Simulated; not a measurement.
A set of 12 reactions (group exchange), with CCSD(T)/CBS values in kJ/mol:

```json
{"reaction": "`S=C=[N][GeH3]` + `C[SiH2]F` → `F[SiH2][GeH3]` + `CN=C=S`", "ΔE": "109.8"}
{"reaction": "`FC[SiH2]CBr` + `BC` → `BCCBr` + `FC[SiH3]`", "ΔE": "37.4"}
{"reaction": "`C[S][AlH][GeH3]` + BH₃ → `[BH2][AlH][S]C` + GeH₄", "ΔE": "58.5"}
{"reaction": "`[CH3][AlH][TeH]` + `N=C(O)S` → `N=C(S)[TeH]` + `[CH3][AlH][OH]`", "ΔE": "-9.5"}
{"reaction": "`C[SiH](Cl)S[SiH2]Cl` + CH₄ → `C[SiH2]S[SiH](C)Cl` + HCl", "ΔE": "97.9"}
{"reaction": "`CO[SiH](N)O` + `[NH2][GeH3]` → `[NH2][GeH2][SiH](N)O` + CH₃OH", "ΔE": "110.6"}
{"reaction": "`BN([SiH2][SiH3])[SiH2]Cl` + `C=NC(=C)F` → `C=N/C(F)=C/[SiH3]` + `BN([SiH3])[SiH2]Cl`", "ΔE": "-4.7"}
{"reaction": "`N[SiH2]N[SiH](N)O` + `C#C[SiH2]N` → `N[SiH2]C#C[SiH](N)O` + `N[SiH2]N`", "ΔE": "45.9"}
{"reaction": "`NB[SiH2]N` + `C=CBr` → `NBBr` + `C=C[SiH2]N`", "ΔE": "-166.7"}
{"reaction": "`C[Si](O)(O)[SiH3]` + `F[SiH]1[O][GeH2]1` → `F[Si]1([SiH3])[O][GeH2]1` + `C[SiH](O)O`", "ΔE": "-20.6"}
{"reaction": "`NCNCO` + `O[SiH2]F` → `OC[SiH](O)F` + `NCN`", "ΔE": "-18.7"}
{"reaction": "`FCOCS` + `CCl` → `FCOCCCl` + H₂S", "ΔE": "-23.6"}
```

Program: an electronic-structure code. Geometries: PBE0-D4/def2-TZVP. ΔE: electronic, gas phase. CCSD(T)/CBS adds triple-zeta CCSD(T) − MP2 to the extrapolated MP2 energy (def2 sets, frozen cores). This one scheme is used for every species. DFT in def2-TZVPP. Elements past krypton have def2 core potentials. For Br, Ge, Te outer-core shells are correlated without core-valence functions, which leaves a few kJ/mol of doubt a bond. Scalar relativity is left out up to krypton. One conformer a species, not always the lowest.

(1) Give the mean, mean absolute and largest difference (level minus CCSD(T)/CBS, kJ/mol) for: PBE-D4, r2SCAN-D4, B2PLYP, PBE, r2SCAN, PBE0, HF/def2-TZVPP, MP2/def2-TZVPP, CCSD/def2-TZVPP, CCSD(T)/def2-TZVPP, HF/def2-QZVPP, SCS-MP2/def2-QZVPP, HF/CBS(def2), MP2/CBS(def2). (An estimate is asked.)

The largest T1 diagnostic in the set is 0.016, for `CN=C=S` (customary mark 0.02).

CCSD(T)/CBS is a level of theory with its own doubt, and the functionals carry their triple-zeta basis error, so these figures describe this set and don't rank the functionals.

Answers

(1) The program gave:
```
             level  mean  mean absolute  largest
            PBE-D4  -0.3            8.9    -25.2
         r2SCAN-D4   1.3            3.5     13.2
            B2PLYP   0.5            2.7      4.9
               PBE  -0.7            9.6    -25.9
            r2SCAN   1.2            3.9     13.7
              PBE0   0.5            7.1     24.9
     HF/def2-TZVPP   3.2           11.5     29.4
    MP2/def2-TZVPP   0.8            3.6     10.8
   CCSD/def2-TZVPP   0.7            2.9      6.6
CCSD(T)/def2-TZVPP   0.8            2.4      3.7
     HF/def2-QZVPP   3.0           11.6     28.2
SCS-MP2/def2-QZVPP   0.2            4.1      9.3
      HF/CBS(def2)   3.0           11.6     28.5
     MP2/CBS(def2)   0.0            4.0     -8.5
```

Wall times of runs on species here (2 to 15 atoms): PBE-D4/def2-TZVPP single point (48 runs), 0.2 to 8 s each on 2 to 4 threads, plus one NVIDIA H100 GPU for 7 of the runs; PBE0-D4/def2-TZVPP single point (48 runs), 0.2 to 7.5 s each on 2 to 4 threads, plus one NVIDIA H100 GPU for 7 of the runs; CCSD(T)/def2-QZVPP single point (11 runs), 0.95 to 87 s each on 2 threads, plus one NVIDIA H100 GPU for 4 of the runs; MP2/def2-QZVPP single point (37 runs), 4.6 to 51 s each on 2 to 4 threads, plus one NVIDIA H100 GPU for 8 of the runs; PBE0-D4/def2-TZVP relaxation (48 runs), 0.6 s to 2.3 min each on 2 to 4 threads, plus one NVIDIA H100 GPU for 8 of the runs; PBE0-D4/def2-TZVP vibrational analysis (35 runs), 1.5 s to 5.3 min each on 2 to 4 threads. They ran on various AMD EPYC, Arm Neoverse and Intel Xeon processors (where recorded). Some hosts and some GPUs were shared with other jobs. The program was a development build.
